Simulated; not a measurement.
Saddle point of CH$_{10}$N$_{2}$Si, closed shell (SiNH₅ ([NH2][SiH3]) + CH₅N ([CH3][NH2]) → CH₇NSi ([CH3][NH][SiH3]) + NH₃; bonds formed: Si1–N7, N2–H6; bonds broken: Si1–N2, H6–N7), PBE0-D4/def2-TZVP structure:

| atom | x (Å) | y (Å) | z (Å) |
| --- | --- | --- | --- |
| Si1 | -0.8005 | 0.0208 | -0.9988 |
| N2 | -0.6534 | -1.5910 | 0.0475 |
| H3 | 0.3829 | 0.5779 | -1.7371 |
| H4 | -2.0075 | 0.8562 | -0.6980 |
| H5 | -1.3931 | -0.7540 | -2.1756 |
| H6 | -0.2658 | -0.7998 | 0.8432 |
| N7 | 0.0125 | 0.5822 | 0.7299 |
| C8 | 1.4075 | 0.9707 | 0.7253 |
| H9 | -1.5375 | -2.0549 | 0.2187 |
| H10 | 0.0018 | -2.2753 | -0.3107 |
| H11 | -0.5498 | 1.2785 | 1.2026 |
| H12 | 1.6099 | 1.8300 | 0.0701 |
| H13 | 1.7696 | 1.2146 | 1.7296 |
| H14 | 2.0231 | 0.1444 | 0.3532 |

Energies are electronic, without zero-point energy. Barriers and step energies count from the start structure reached by relaxing down the imaginary mode; all methods use the PBE0-D4 structures, on which another method's saddle can fall below an end. Program: an electronic-structure code. Basis: def2-TZVPP, with def2-QZVPP for the basis limit. Cores are frozen in the correlated methods. B3LYP uses VWN-RPA correlation. Extrapolation: Hartree–Fock as exp(−7.88 √X), correlation as X^−2.97.

```json
{"method": "SPW92", "barrier (eV)": "?", "step energy (eV)": "-0.025"}
{"method": "PBE-D4", "barrier (eV)": "1.138", "step energy (eV)": "-0.010"}
{"method": "BLYP-D4", "barrier (eV)": "1.350", "step energy (eV)": "-0.014"}
{"method": "r2SCAN-D4", "barrier (eV)": "1.263", "step energy (eV)": "-0.003"}
{"method": "B97M-V", "barrier (eV)": "?", "step energy (eV)": "-0.022"}
{"method": "PBE0-D4", "barrier (eV)": "1.273", "step energy (eV)": "-0.010"}
{"method": "B3LYP-D4", "barrier (eV)": "1.448", "step energy (eV)": "-0.014"}
{"method": "r2SCAN0-D4", "barrier (eV)": "1.352", "step energy (eV)": "-0.006"}
{"method": "BHLYP-D4", "barrier (eV)": "1.620", "step energy (eV)": "-0.014"}
{"method": "CAM-B3LYP-D4", "barrier (eV)": "1.474", "step energy (eV)": "-0.011"}
{"method": "wB97X-V", "barrier (eV)": "1.443", "step energy (eV)": "-0.007"}
{"method": "wB97M-V", "barrier (eV)": "1.413", "step energy (eV)": "-0.009"}
{"method": "B2PLYP", "barrier (eV)": "1.502", "step energy (eV)": "0.001"}
{"method": "PBE-QIDH", "barrier (eV)": "?", "step energy (eV)": "-0.005"}
{"method": "RPA on PBE", "barrier (eV)": "1.466", "step energy (eV)": "0.009"}
{"method": "HF", "barrier (eV)": "2.172", "step energy (eV)": "0.014"}
{"method": "MP2", "barrier (eV)": "1.380", "step energy (eV)": "-0.008"}
{"method": "CCSD", "barrier (eV)": "1.570", "step energy (eV)": "0.001"}
{"method": "CCSD(T)", "barrier (eV)": "1.458", "step energy (eV)": "0.000"}
```

(1) Fill in the withheld barriers. (To be estimated.)

No T1 diagnostic of these runs exceeds 0.010.

Answers

(1) The calculation gives: PBE-QIDH 1.369; SPW92 0.769; B97M-V 1.408 eV. Each is the energy of the saddle less that of the start structure, by the same method.

For comparison, the barrier by CCSD(T) at an estimated basis limit (MP2 extrapolated from triple and quadruple zeta, plus CCSD(T) − MP2 in triple zeta) is 1.461 eV.

Labels in which every atom is bracketed show which atoms are joined, not bond orders.

For scale, one of the runs: CCSD(T)/def2-TZVPP, 275 basis functions, launched by `dft run in.yaml --threads 8 --pin off --events-out ev --progress --plain --max-ram 19148MiB`. The run took 110 s on 8 CPU threads of an Arm Neoverse V1 (shared host), with 7.5 GiB of host memory at its peak.
